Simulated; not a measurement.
Ideal-gas functions of `S[Si]1(S)[O][AlH]1` at 500 K and 1 bar, from a frequency run at PBE0-D4/def2-TZVP.

Molar mass 138.22 g/mol, point group C1 (symmetry number 1), electronic degeneracy 1, moments of inertia 205.182, 318.674, 480.772 u Å². Harmonic wavenumbers (cm⁻¹, unscaled): 116, 143, 156, 202, 232, 234, 354, 394, 441, 546, 599, 701, 705, 789, 879, 1936, 2713, 2716.

Use S(trans) = R[1.5 ln M + 2.5 ln T − 1.1517]; rotational temperatures θ = 24.2544 K / I; S(rot) = R[ln(√π/σ · √(T³/θAθBθC)) + 1.5]; for each mode x = 1.438777 ν̃/T, S = R[x/(eˣ − 1) − ln(1 − e⁻ˣ)] and H = RT x/(eˣ − 1); 1 cm⁻¹ = 0.0119627 kJ/mol; R = 8.31446 J/(mol·K).

Task: By hand: the entropy, in J/(mol·K).

Result: Translation 181.1. Rotation: θ = 0.1182, 0.0761, 0.0504 K, giving 126.7. Vibration, mode by mode: 17.48, 15.76, 15.04, 12.94, 11.83, 11.76, 8.51, 7.70, 6.87, 5.36, 4.75, 3.76, 3.73, 3.08, 2.51, 0.21, 0.03, 0.03, in all 131.3. Electronic 0.0. Sum 439.1 J/(mol·K).

Task: By hand: H − E and G − E in kJ/mol, counted from the electronic energy.

Result: Zero-point energy ½ × 13856 × 0.0119627 = 82.9; thermal vibration 33.7; translation, rotation and pV give 4 RT = 16.6. H − E = 133.2 kJ/mol, and G − E = 133.2 − 500 × 439.1/1000 = -86.3 kJ/mol.

Vibration gives 30 % of the entropy, 33.2 J/(mol·K) of it from the modes under 150 cm⁻¹: soft modes count most, and the harmonic formula is weakest for them. The sum counts one conformer and one mirror image; others add a mixing term.

Wall-clock times of runs on this molecule (8 atoms): PBE0-D4/def2-TZVP relaxation, 36 s; PBE0-D4/def2-TZVP vibrational analysis, 2.3 min. They ran on 4 threads (processor not recorded). The program was a development build.
